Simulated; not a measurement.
A set of 12 reactions (group exchange), with CCSD(T)/CBS values in kJ/mol:

```tsv
reaction	ΔE
`C/C=N\C[TeH]` + `[SbH3]` → `[SbH2][TeH]` + `C/C=N/C`	-123.0
`N=C=C[SiH2][GeH3]` + `N=CO` → `N=C=CC(=N)O` + `[SiH3][GeH3]`	42.1
`[NH2][Al]([F])[NH][SiH3]` + `CC` → `C[CH2][Al]([NH2])[F]` + `N[SiH3]`	111.9
`[F][AlH2]` + `CC1([SiH3])BC1` → `[AlH2][C]1([SiH3])BC1` + `CF`	188.6
`[F][AlH2]` + `COCO` → `CO[CH2][AlH][F]` + H₂O	-29.2
`CO[Si](F)(Cl)SC` + `C=C=CS` → `C=C=C(C)S` + `CO[Si](F)(S)Cl`	-26.4
`B[SiH](F)CC` + `CNCOC` → `BNCOC` + `CC[SiH](C)F`	-252.9
`B[SiH2]OCC` + `C[SiH2]N` → `B[SiH2][SiH](C)N` + `CCO`	79.2
`O[SiH](O)[AlH2]` + `C[CH2][GeH3]` → `C[CH]([AlH2])[GeH3]` + `O[SiH2]O`	-24.9
`F[SiH2][GaH2]` + `[CH3][AlH2]` → `F[SiH2][CH2][AlH2]` + `[GaH3]`	-16.0
`[AlH2][BH]CCl` + `CCF` → `CC(F)[BH][AlH2]` + `CCl`	-13.4
`CS[SiH2]S` + `CCC` → `CCC[SiH2]S` + CH₃SH	69.0
```

Program: an electronic-structure code. Geometries: PBE0-D4/def2-TZVP. ΔE: electronic, gas phase. CBS: MP2 limit from def2 TZ/QZ plus the TZ coupled-cluster correction, frozen cores. This one scheme is used for every species. Double bonds are as drawn, so ΔE can hold a change between cis and trans. DFT in def2-TZVPP. B3LYP here is the variant with VWN-RPA as its local correlation; programs differ in this. def2 core potentials past Kr. For Ga, Ge, Sb, Te outer-core shells are correlated without core-valence functions, which leaves a few kJ/mol of doubt a bond. Scalar relativity is left out up to krypton. Each species was taken in one conformer, which may not be the lowest. Close contacts that the SMILES don't draw, and that count in the energies: Cl···B 2.18 Å in `[AlH2][BH]CCl`; Al···F 2.07 Å in `CC(F)[BH][AlH2]`.

(1) Give the mean, mean absolute and largest difference (level minus CCSD(T)/CBS, kJ/mol) for: PBE-D4, r2SCAN-D4, B3LYP-D4, ωB97X-V, B2PLYP, r2SCAN, B3LYP, HF/def2-TZVPP, SCS-MP2/def2-TZVPP, CCSD/def2-TZVPP, HF/def2-QZVPP, SCS-MP2/def2-QZVPP, MP2/CBS(def2), CCSD/CBS(def2). (Best estimate.)

The largest T1 diagnostic in the set is 0.015, for `N=C=CC(=N)O` (customary mark 0.02).

CCSD(T)/CBS is a level of theory with its own doubt, and the functionals carry their triple-zeta basis error, so these figures describe this set and don't rank the functionals.

## Answers

(1) The program gave:
```csv
level,mean,mean absolute,largest
PBE-D4,-1.0,9.4,-30.9
r2SCAN-D4,-1.2,4.1,-11.4
B3LYP-D4,0.6,3.2,6.8
ωB97X-V,0.8,3.8,11.3
B2PLYP,1.0,2.9,7.4
r2SCAN,-1.1,4.4,-10.5
B3LYP,1.1,5.1,11.1
HF/def2-TZVPP,3.9,10.2,33.9
SCS-MP2/def2-TZVPP,1.5,4.7,13.5
CCSD/def2-TZVPP,1.3,3.0,8.1
HF/def2-QZVPP,3.8,10.5,35.7
SCS-MP2/def2-QZVPP,1.1,4.1,14.0
MP2/CBS(def2),-0.7,5.6,-10.2
CCSD/CBS(def2),0.6,1.8,5.4
```

Wall times of runs on species here (3 to 15 atoms): PBE-D4/def2-TZVPP single point (47 runs), 0.25 to 17 s each on 2 to 4 threads, plus one NVIDIA H100 GPU for 3 of the runs; r2SCAN-D4/def2-TZVPP single point (47 runs), 0.45 to 29 s each on 2 to 4 threads, plus one NVIDIA H100 GPU for 3 of the runs; PBE0-D4/def2-TZVP relaxation (47 runs), 0.8 s to 3.3 min each on 2 to 4 threads, plus one NVIDIA H100 GPU for 3 of the runs; PBE0-D4/def2-TZVP vibrational analysis (32 runs), 0.8 s to 3.8 min each on 2 to 4 threads. They ran on various AMD EPYC, Arm Neoverse and Intel Xeon processors (where recorded). Some hosts and some GPUs were shared, and the program was a development build.
